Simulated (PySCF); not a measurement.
Geometry:
```
atom   x (Å)   y (Å)   z (Å)
 Au1  -0.008   0.012   0.615
  C2  -0.035   0.053   2.579
  O3  -0.051   0.082   3.709
  C4   0.020  -0.030  -1.431
  H5  -1.004  -0.069  -1.837
  H6   0.565  -0.915  -1.797
  H7   0.513   0.867  -1.838
```

Geometry: PBE0-D3(BJ)/def2-SVP; GIAO shifts from PySCF 2.14, gas phase, scalar relativity only through the core potential, averaged over equivalent atoms.

At PBE0/pcSseg-1 (def2-TZVP on Au) (106 basis functions, 5 s wall time on 1 thread of an Arm Neoverse V2, shared host):
| atoms | δ (ppm) |
| --- | --- |
| C2 | 166.7 |
| C4 | -5.9 |
| O3 | 350.8 |
| H5/H6/H7 | 0.03 |

δ = σ(ref) − σ, references computed at the same level: TMS for $^{13}$C (184.41 ppm) and $^{1}$H (31.27 ppm); $^{17}$O (334.56 ppm) vs H2O.

Question: Estimate the result of repeating the calculation with B3LYP/pcSseg-1 (def2-TZVP on Au).

Answer: 
```json
{"atoms": "C2", "δ at B3LYP/pcSseg-1 (def2-TZVP on Au)": "164.2", "change": "-2.5"}
{"atoms": "C4", "δ at B3LYP/pcSseg-1 (def2-TZVP on Au)": "-5.2", "change": "+0.7"}
{"atoms": "O3", "δ at B3LYP/pcSseg-1 (def2-TZVP on Au)": "349.9", "change": "-0.9"}
{"atoms": "H5/H6/H7", "δ at B3LYP/pcSseg-1 (def2-TZVP on Au)": "0.08", "change": "+0.05"}
```

References, each an isolated molecule treated in the same way: $^{13}$C (σ = 179.24 ppm) and $^{1}$H (σ = 31.38 ppm) against TMS; H2O for $^{17}$O (σ = 334.04 ppm).

The largest change is at C2 (carbon bonded to Au, O). Cost: 106 basis functions, 4.6 s wall time on 1 thread of an Arm Neoverse V2, shared host.

Au is described by an effective core potential, so it has no shielding of its own here; spin–orbit effects on the atoms bonded to it, which can be large, are absent, and the values of these neighbours are rough. Unscaled 17O shifts of doubly bonded oxygen tend to come out too high, by tens of ppm or more. Experimental scales use liquid or dissolved standards, which lie at an offset from isolated H2O (liquid H2O: subtract about 36 ppm).
